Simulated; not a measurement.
The numbers below are computed, except where a source is named.
Pu+, configuration [Rn] 5f4 6d1 7s2 (not the ground configuration). Level of theory: Dirac Kohn-Sham, PBE, spin-unpolarised, spherical densities, finite nucleus; open shells fill j = l - 1/2 first; Fermi nuclear charge, rms radius 5.7436 fm (a radial shooting solver on a logarithmic mesh with Libxc functionals).

Normalised radial functions P(r) = r R(r) (large component), r in bohr:

r,5d5/2,5f7/2,6d3/2
0.001609,0.0001,0.0000,0.0001
0.002198,0.0002,0.0000,0.0001
0.003027,0.0004,0.0000,0.0003
0.004135,0.0009,0.0000,0.0006
0.005694,0.0023,0.0000,0.0012
0.007779,0.0053,0.0000,0.0025
0.01071,0.0123,0.0002,0.0053
0.01464,0.0272,0.0005,0.0108
0.01999,0.0574,0.0015,0.0213
0.02754,0.1163,0.0046,0.0409
0.03762,0.2126,0.0128,0.0713
0.0518,0.3492,0.0338,0.1121
0.07077,0.4743,0.0795,0.1453
0.09746,0.4767,0.1689,0.1360
0.1332,0.2176,0.3008,0.0465
0.1819,-0.2856,0.4355,-0.1068
0.2505,-0.6932,0.4657,-0.2082
0.3422,-0.4884,0.2681,-0.1081
0.4713,0.3604,-0.1735,0.1637
0.6439,1.1318,-0.6545,0.3245
0.8867,1.1990,-0.9296,0.1433
1.211,0.7170,-0.8835,-0.2701
1.655,0.2567,-0.6384,-0.6109
2.279,0.0492,-0.3541,-0.6833
3.113,0.0048,-0.1554,-0.5256
4.288,0.0002,-0.0490,-0.2841
5.858,0.0000,-0.0104,-0.1038
8.067,0.0000,-0.0012,-0.0214
11.02,0.0000,-0.0001,-0.0022

5d5/2: eigenvalue -117.77 eV, 2 radial nodes at r = 0.154, 0.418 bohr, <r> = 0.852 bohr, 90 % of the charge inside 1.24 bohr. 5f7/2 (empty): eigenvalue -15.351 eV, 1 radial node at r = 0.421 bohr, <r> = 1.29 bohr, 90 % of the charge inside 2.05 bohr. 6d3/2: eigenvalue -10.261 eV, 3 radial nodes at r = 0.147, 0.393, 0.997 bohr, <r> = 2.59 bohr, 90 % of the charge inside 3.92 bohr.

Timing: the calculation behind this took 0.2 s of wall time on one thread (processor not recorded).
